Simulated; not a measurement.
`F[SiH]([SeH])O[SiH3]` + SiH₄ → `F[SiH]([SiH3])O[SiH3]` + H₂Se at 600 K and 1 bar (formal exchange of groups at the Si–Se bond).

Computed with an electronic-structure code on PBE0-D4/def2-TZVP structures; ΔE is electronic, products minus reactants. CCSD(T)/CBS is the MP2 limit (def2-TZVPP, def2-QZVPP) plus CCSD(T) − MP2 in def2-TZVPP, frozen cores. This one scheme is used for every species. For Se outer-core shells are correlated without core-valence functions, which leaves a few kJ/mol of doubt a bond. Scalar relativity is left out up to krypton. Each species was taken in one conformer, which may not be the lowest.

```csv
species,CCSD(T)/CBS energy (Eh),H − E (kJ/mol),S (J/(mol·K))
`F[SiH]([SeH])O[SiH3]`,-3157.02257,202.8,507.6
SiH₄,-291.46306,108.7,242.3
`F[SiH]([SiH3])O[SiH3]`,-1046.55730,253.6,527.8
H₂Se,-2401.89790,57.0,244.8
```

H − E and S are ideal-gas, rigid-rotor, harmonic terms from PBE0-D4/def2-TZVP, for one conformer and one mirror image of each species. 1 Eh = 2625.50 kJ/mol, R = 8.31446 J/(mol·K).

Task: By hand: ΔE, ΔH, ΔS and ΔG.

Result: ΔE = (-1046.55730) + (-2401.89790) − (-3157.02257) − (-291.46306) = 0.03043 Eh = 79.9 kJ/mol. Δ(H − E) = 253.6 + 57.0 − 202.8 − 108.7 = -0.9, so ΔH = 79.0 kJ/mol. ΔS = 527.8 + 244.8 − 507.6 − 242.3 = 22.7 J/(mol·K). ΔG = 79.0 − 600 × (22.7)/1000 = 65.4 kJ/mol.

Task: By hand: the equilibrium constant, and the temperature at which ΔG would vanish if ΔH and ΔS stayed fixed.

Result: log₁₀ K = −ΔG/(RT ln 10) = -5.7. ΔG = 0 at ΔH/ΔS = 3480 K, far beyond where these terms or the molecules hold.

ΔH outweighs TΔS. A doubt of 5 kJ/mol in ΔE shifts log₁₀ K by 0.4 here. Other conformers and mirror images would add mixing entropy, several J/(mol·K) or more a flexible species. Modes under 60 cm⁻¹, often nearly free rotors, make the harmonic entropy too high. These are equilibria of isolated gas molecules and say nothing of rates. Largest T1 diagnostic: 0.013 (customary marks: 0.02 for closed shells, 0.045 for open ones).

Wall times of runs on species here (3 to 12 atoms): PBE0-D4/def2-TZVPP single point (4 runs), 0.45 to 4.3 s each on 2 to 4 threads; CCSD(T)/def2-QZVPP single point (2 runs), 7.5 to 12 s each on 2 threads; MP2/def2-QZVPP single point (2 runs), 19 to 30 s each on 4 threads; CCSD(T)/def2-TZVPP single point (4 runs), 1 s to 4.6 min each on 2 to 4 threads; PBE0-D4/def2-TZVP relaxation (4 runs), 2 s to 2.9 min each on 2 to 4 threads; PBE0-D4/def2-TZVP vibrational analysis (4 runs), 4.5 s to 3.5 min each on 2 to 4 threads. They ran on AMD EPYC 7R13 or Arm Neoverse V1 (where recorded). Some hosts were shared, and the program was a development build.
